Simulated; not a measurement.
Zr3+, configuration [Kr] 4d1.

Method: Dirac Kohn-Sham, PBE, spin-unpolarised, spherical densities, finite nucleus; open shells fill j = l - 1/2 first; Fermi nuclear charge, rms radius 4.2694 fm; computed with a radial shooting solver on a logarithmic mesh with Libxc functionals.

Energy parts (hartree):
part                       energy
total                 -3597.34903
kinetic                3717.59336
electron-nucleus      -8644.17809
Hartree                1442.60335
exchange-correlation   -113.36765

Orbitals (lengths in bohr, moments of r in powers of bohr):
| orbital | occ. | eigenvalue (hartree) | <1/r> |
|---|---|---|---|
| 1s1/2 | 2 | -655.7762 | 41.26 |
| 2s1/2 | 2 | -91.73043 | 9.341 |
| 2p1/2 | 2 | -84.05593 | 9.315 |
| 2p3/2 | 4 | -80.90075 | 8.912 |
| 3s1/2 | 2 | -15.88481 | 3.161 |
| 3p1/2 | 2 | -13.02786 | 3.056 |
| 3p3/2 | 4 | -12.52536 | 2.959 |
| 3d3/2 | 4 | -7.48991 | 2.756 |
| 3d5/2 | 6 | -7.39808 | 2.731 |
| 4s1/2 | 2 | -2.99469 | 1.128 |
| 4p1/2 | 2 | -2.21898 | 1.013 |
| 4p3/2 | 4 | -2.15132 | 0.9876 |
| 4d3/2 | 1 | -1.03967 | 0.7150 |
| 4d5/2 | 0 | -1.03280 | 0.7100 |
| 5s1/2 | 0 | -0.89220 | 0.4471 |
| 5p1/2 | 0 | -0.70448 | 0.3904 |
| 5p3/2 | 0 | -0.69289 | 0.3842 |

The highest occupied level is 4d3/2 at -28.291 eV. The electron density at the nucleus is 7.474e+04 e/bohr^3. For comparison, the ionisation energy in NIST's Atomic Spectra Database is 34.418 eV (measured). In exact Kohn-Sham theory the highest level is minus the ionisation energy, but local and semilocal functionals leave it too shallow, through self-interaction and a potential that decays too fast; potentials with the right tail come closer. Summed over all electrons, <r^2> = 24.17 bohr^2, which gives a Langevin (diamagnetic) susceptibility term of -19.1 x 10^-6 cm^3/mol. The density falls to 0.001 e/bohr^3 at r = 3.24 bohr.

Beside tabulated values, note that spin-unpolarised runs miss the spin-polarisation part of the exchange energy of open shells.

Cost: the run behind this took 0.08 s (wall time) on one thread (processor not recorded).
